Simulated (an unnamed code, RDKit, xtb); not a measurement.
System: C5H8, net charge 0, singlet state. SMILES: C(=C)/C=C\C

Atoms: C1, C2, C3, C4, C5, H6, H7, H8, H9, H10, H11, H12, H13. Bonds: C1-C2, C1-H6, C1-H7, C2-C3, C2-H8, C3-C4, C3-H9, C4-C5, C4-H10, C5-H11, C5-H12, C5-H13.

Optimised bond lengths (Å) and angles (degrees) at several levels: GFN-FF with xtb; MMFF94 with RDKit; UFF with RDKit; GFN1-xTB with xtb; GFN2-xTB with xtb; B3LYP-D3(BJ)/def2-TZVP with the unnamed code.

| coordinate | GFN-FF | MMFF94 | UFF | GFN1-xTB | GFN2-xTB | B3LYP-D3(BJ)/def2-TZVP |
|---|---|---|---|---|---|---|
| C1-C2 | 1.326 | … | 1.330 | 1.332 | 1.329 | 1.335 |
| C1-H6 | 1.073 | … | 1.082 | 1.081 | 1.077 | 1.082 |
| C1-H7 | 1.072 | … | 1.083 | 1.083 | 1.078 | 1.084 |
| C2-C3 | 1.451 | … | 1.477 | 1.452 | 1.446 | 1.451 |
| C3-C4 | 1.335 | … | 1.339 | 1.337 | 1.334 | 1.339 |
| C3-H9 | 1.078 | … | 1.084 | 1.088 | 1.083 | 1.086 |
| C4-C5 | 1.483 | 1.495 | 1.499 | 1.497 | 1.491 | 1.495 |
| C5-H11 | 1.092 | … | 1.110 | 1.092 | 1.090 | 1.094 |
| C2-C1-H6 | 122.0 | … | 120.0 | 121.9 | 122.1 | 121.7 |
| C2-C1-H7 | 121.1 | … | 121.2 | 122.2 | 121.6 | 121.4 |
| H6-C1-H7 | 117.0 | … | 118.8 | 115.9 | 116.4 | 117.0 |
| C1-C2-C3 | 122.8 | … | 121.0 | 122.9 | 123.0 | 123.8 |
| C1-C2-H8 | 118.9 | 118.4 | 118.4 | 119.5 | 119.4 | 118.6 |

Task: Complete the blanks.

Result: 
- C1-C2, MMFF94: 1.339
- C1-H6, MMFF94: 1.086
- C1-H7, MMFF94: 1.085
- C2-C3, MMFF94: 1.443
- C3-C4, MMFF94: 1.342
- C3-H9, MMFF94: 1.090
- C5-H11, MMFF94: 1.095
- C2-C1-H6, MMFF94: 120.4
- C2-C1-H7, MMFF94: 122.3
- H6-C1-H7, MMFF94: 117.3
- C1-C2-C3, MMFF94: 122.7
